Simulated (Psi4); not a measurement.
C₂H₁₀Al₂O₄, singlet, geometry from GFN2-xTB (such geometries of metal compounds can be far from the true shape); REVPBE/STO-3G (Psi4 1.11).

Here is a job for Psi4.
```
memory 2 GB

molecule {
0 1
  Al    1.27861664   -0.10478913   -0.00879224
  Al   -1.27847983    0.10484609    0.02037651
  C    -0.03670196    1.75562341   -0.31964601
  H     0.98916116    1.90607584    0.06485734
  H    -0.64017985    2.51850419    0.18371512
  H    -0.01312590    2.02294181   -1.37683142
  O     1.80905857   -0.01905133    1.54985466
  H     2.01234836   -0.03476708    2.47020330
  O     2.29792983    0.02830284   -1.29494058
  H     2.83484455    0.05258999   -2.06927220
  C     0.02934674   -1.75868539   -0.30314788
  H    -0.98713227   -1.90523122    0.10693582
  H     0.64463238   -2.51665061    0.19329687
  H    -0.01915844   -2.03638178   -1.35680243
  O    -1.77195451    0.03449775    1.59188330
  H    -1.95345427    0.05928468    2.51657720
  O    -2.32786724   -0.04076578   -1.23997014
  H    -2.88291617   -0.07260220   -2.00112969
}

set basis sto-3g
set scf_type pk
set puream true
set d_convergence 1e-8
set dft_radial_points 99
set dft_spherical_points 590

energy('revpbe')
print_variables()
```

Q: Write the output that Psi4 gives for this input, abridged.

A: 
```
   => Loading Basis Set <=

    Name: STO-3G
    Role: ORBITAL
    Keyword: BASIS

         ---------------------------------------------------------
                                   SCF
               by Justin Turney, Rob Parrish, Andy Simmonett
                          and Daniel G. A. Smith
                              RKS Reference
         ---------------------------------------------------------

  ==> Geometry <==

    Molecular point group: c1
    Full point group: C1

    Geometry (in Angstrom), charge = 0, multiplicity = 1:

       Center              X                  Y                   Z               Mass
    ------------   -----------------  -----------------  -----------------  -----------------
         AL           1.278518226044    -0.104830100899    -0.017125358483    26.981538530000
         AL          -1.278578243956     0.104805119101     0.012043391517    26.981538530000
         C           -0.036800373956     1.755582439101    -0.327979128483    12.000000000000
         H            0.989062746044     1.906034869101     0.056524221517     1.007825032230
         H           -0.640278263956     2.518463219101     0.175382001517     1.007825032230
         H           -0.013224313956     2.022900839101    -1.385164538483     1.007825032230
         O            1.808960156044    -0.019092300899     1.541521541517    15.994914619570
         H            2.012249946044    -0.034808050899     2.461870181517     1.007825032230
         O            2.297831416044     0.028261869101    -1.303273698483    15.994914619570
         H            2.834746136044     0.052549019101    -2.077605318483     1.007825032230
         C            0.029248326044    -1.758726360899    -0.311480998483    12.000000000000
         H           -0.987230683956    -1.905272190899     0.098602701517     1.007825032230
         H            0.644533966044    -2.516691580899     0.184963751517     1.007825032230
         H           -0.019256853956    -2.036422750899    -1.365135548483     1.007825032230
         O           -1.772052923956     0.034456779101     1.583550181517    15.994914619570
         H           -1.953552683956     0.059243709101     2.508244081517     1.007825032230
         O           -2.327965653956    -0.040806750899    -1.248303258483    15.994914619570
         H           -2.883014583956    -0.072643170899    -2.009462808483     1.007825032230

  Running in c1 symmetry.

  Rotational constants: A =      0.06473  B =      0.03424  C =      0.03083 [cm^-1]
  Rotational constants: A =   1940.70384  B =   1026.46678  C =    924.33486 [MHz]
  Nuclear repulsion =  572.371002281878077

  Charge       = 0
  Multiplicity = 1
  Electrons    = 80
  Nalpha       = 40
  Nbeta        = 40

  ==> Algorithm <==

  SCF Algorithm Type is PK.
  DIIS enabled.
  MOM disabled.
  Fractional occupation disabled.
  Guess Type is SAD.
  Energy threshold   = 1.00e-06
  Density threshold  = 1.00e-08
  Integral threshold = 1.00e-12

  ==> Primary Basis <==

  Basis Set: STO-3G
    Blend: STO-3G
    Number of shells: 38
    Number of basis functions: 58
    Number of Cartesian functions: 58
    Spherical Harmonics?: true
    Max angular momentum: 1

  ==> DFT Potential <==

   => LibXC <=

    Version 7.1.2
    S. Lehtola, C. Steigemann, M. J. T. Oliveira, and M. A. L. Marques,  SoftwareX 7, 1–5 (2018) (10.1016/j.softx.2017.11.002)

   => Composite Functional: REVPBE <=

    revPBE GGA Exchange-Correlation Functional

    Y. Zhang and W. Yang, Phys. Rev. Lett. 80, 890, 1998

    Deriv               =              1
    GGA                 =           TRUE
    Meta                =          FALSE

    Exchange Hybrid     =          FALSE
    MP2 Hybrid          =          FALSE

   => Exchange Functionals <=

    1.0000   XC_GGA_X_PBE_R

   => Correlation Functionals <=

    1.0000     XC_GGA_C_PBE

   => LibXC Density Thresholds  <==

    XC_GGA_C_PBE:  1.00E-12
    XC_GGA_X_PBE_R:  1.00E-15

   => Molecular Quadrature <=

    Radial Scheme          =       TREUTLER
    Pruning Scheme         =           NONE
    Nuclear Scheme         =       TREUTLER

    Blocking Scheme        =         OCTREE
    BS radius alpha        =              1
    Pruning alpha          =              1
    Radial Points          =             99
    Spherical Points       =            590
    Total Points           =         966528
    Total Blocks           =           6615
    Max Points             =            256
    Max Functions          =             52
    Weights Tolerance      =       1.00E-15

  ==> Integral Setup <==

  Using in-core PK algorithm.
   Calculation information:
      Number of atoms:                  18
      Number of AO shells:              38
      Number of primitives:            114
      Number of atomic orbitals:        58
      Number of basis functions:        58

      Integral cutoff                 1.00e-12
      Number of threads:                 1

  Performing in-core PK
  Using 2929232 doubles for integral storage.
  We computed 226507 shell quartets total.
  Whereas there are 274911 unique shell quartets.

  ==> DiskJK: Disk-Based J/K Matrices <==

    J tasked:                  Yes
    K tasked:                   No
    wK tasked:                  No
    Schwarz Cutoff:          1E-12

  Minimum eigenvalue in the overlap matrix is 2.3513508543E-01.
  Reciprocal condition number of the overlap matrix is 9.6990102089E-02.
    Using symmetric orthogonalization.

  ==> Pre-Iterations <==

  SCF Guess: Superposition of Atomic Densities via on-the-fly atomic UHF (no occupation information).

   -------------------------
    Irrep   Nso     Nmo
   -------------------------
     A         58      58
   -------------------------
    Total      58      58
   -------------------------

  ==> Iterations <==

                        Total Energy        Delta E     RMS |[F,P]|

   @RKS iter SAD:  -853.36509915038221   -8.53365e+02   0.00000e+00
   @RKS iter   1:  -856.48148886265142   -3.11639e+00   1.07432e-02 DIIS/ADIIS
   @RKS iter   2:  -855.78103195974484    7.00457e-01   2.20639e-02 DIIS/ADIIS
   @RKS iter   3:  -856.73036822797030   -9.49336e-01   2.83423e-03 DIIS/ADIIS
   @RKS iter   4:  -856.74579892106806   -1.54307e-02   1.10279e-03 DIIS/ADIIS
   @RKS iter   5:  -856.74830179177457   -2.50287e-03   1.26545e-04 DIIS/ADIIS
   @RKS iter   6:  -856.74834032501519   -3.85332e-05   5.59089e-05 DIIS
   @RKS iter   7:  -856.74834778907132   -7.46406e-06   8.39084e-06 DIIS
   @RKS iter   8:  -856.74834795447828   -1.65407e-07   9.26004e-07 DIIS
   @RKS iter   9:  -856.74834795691049   -2.43222e-09   9.55426e-08 DIIS
   @RKS iter  10:  -856.74834795694198   -3.14913e-11   7.42731e-09 DIIS
  Energy and wave function converged.

  ==> Post-Iterations <==

   Electrons on quadrature grid:
      Ntotal   =   80.0000006596 ; deviation = 6.596e-07

    Orbital Energies [Eh]
    ---------------------

    Doubly Occupied:

       1A    -54.786548     2A    -54.786436     3A    -18.334161
       4A    -18.334124     5A    -18.333178     6A    -18.333144
       7A     -9.643998     8A     -9.643870     9A     -3.753470
      10A     -3.752469    11A     -2.295918    12A     -2.295032
      13A     -2.293311    14A     -2.292790    15A     -2.292288
      16A     -2.290716    17A     -0.739606    18A     -0.737867
      19A     -0.730465    20A     -0.729841    21A     -0.576288
      22A     -0.567476    23A     -0.369014    24A     -0.368184
      25A     -0.318665    26A     -0.315943    27A     -0.305671
      28A     -0.298575    29A     -0.292098    30A     -0.287255
      31A     -0.241120    32A     -0.165405    33A     -0.054687
      34A     -0.048171    35A     -0.036154    36A     -0.034369
      37A     -0.026438    38A     -0.023151    39A     -0.020680
      40A     -0.020190

    Virtual:

      41A      0.171877    42A      0.189452    43A      0.258286
      44A      0.311781    45A      0.315904    46A      0.349899
      47A      0.358419    48A      0.383572    49A      0.413849
      50A      0.435418    51A      0.436861    52A      0.475867
      53A      0.479831    54A      0.506622    55A      0.566537
      56A      0.590731    57A      0.596218    58A      0.681479

    Final Occupation by Irrep:
              A
    DOCC [    40 ]
    NA   [    40 ]
    NB   [    40 ]

  @RKS Final Energy:  -856.74834795694198

   => Energetics <=

    Nuclear Repulsion Energy =            572.3710022818780772
    One-Electron Energy =               -2334.3290177924145610
    Two-Electron Energy =                 992.1471901682143653
    DFT Exchange-Correlation Energy =     -86.9375226146199935
    Empirical Dispersion Energy =           0.0000000000000000
    VV10 Nonlocal Energy =                  0.0000000000000000
    Total Energy =                       -856.7483479569419842

Computation Completed

Properties will be evaluated at   0.000000,   0.000000,   0.000000 [a0]

Properties computed using the SCF density matrix

 Multipole Moments:

 ------------------------------------------------------------------------------------
     Multipole            Electronic (a.u.)      Nuclear  (a.u.)        Total (a.u.)
 ------------------------------------------------------------------------------------

 L = 1.  Multiply by 2.5417464519 to convert [e a0] to [Debye]
 Dipole X            :          0.0155393           -0.0148781            0.0006612
 Dipole Y            :          0.0064691           -0.0061938            0.0002753
 Dipole Z            :          1.3157717           -1.2597849            0.0559867
 Magnitude           :                                                    0.0559913

 ------------------------------------------------------------------------------------

  Variable Map:
  ----------------------------------------------------------------------------
  "CURRENT ENERGY"              =>    -856.748347956942
  "CURRENT REFERENCE ENERGY"    =>    -856.748347956942
  "DD SOLVATION ENERGY"         =>       0.000000000000
  "DFT FUNCTIONAL TOTAL ENERGY" =>    -856.748347956942
  "DFT TOTAL ENERGY"            =>    -856.748347956942
  "DFT VV10 ENERGY"             =>       0.000000000000
  "DFT XC ENERGY"               =>     -86.937522614620
  "GRID ELECTRONS ALPHA"        =>      40.000000329777
  "GRID ELECTRONS BETA"         =>      40.000000329777
  "GRID ELECTRONS TOTAL"        =>      80.000000659554
  "NUCLEAR REPULSION ENERGY"    =>     572.371002281878
  "ONE-ELECTRON ENERGY"         =>   -2334.329017792415
  "PCM POLARIZATION ENERGY"     =>       0.000000000000
  "PE ENERGY"                   =>       0.000000000000
  "SCF ITERATION ENERGY"        =>    -856.748347956942
  "SCF ITERATIONS"              =>      10.000000000000
  "SCF TOTAL ENERGY"            =>    -856.748347956942
  "TWO-ELECTRON ENERGY"         =>     992.147190168214
  "XC GRID RADIAL POINTS"       =>      99.000000000000
  "XC GRID SPHERICAL POINTS"    =>     590.000000000000
  "XC GRID TOTAL POINTS"        =>  966528.000000000000

  Array Variable Map:
  ----------------------------------------------------------------------------
  "CURRENT DIPOLE"              =>       0.000661204218 ... 0.055986742303 1 by 3
  "SCF DIPOLE"                  =>       0.000661204218 ... 0.055986742303 1 by 3
  "SCF TOTAL ENERGIES"          =>    -853.365099150382 ... -856.748347956942 1 by 11
```
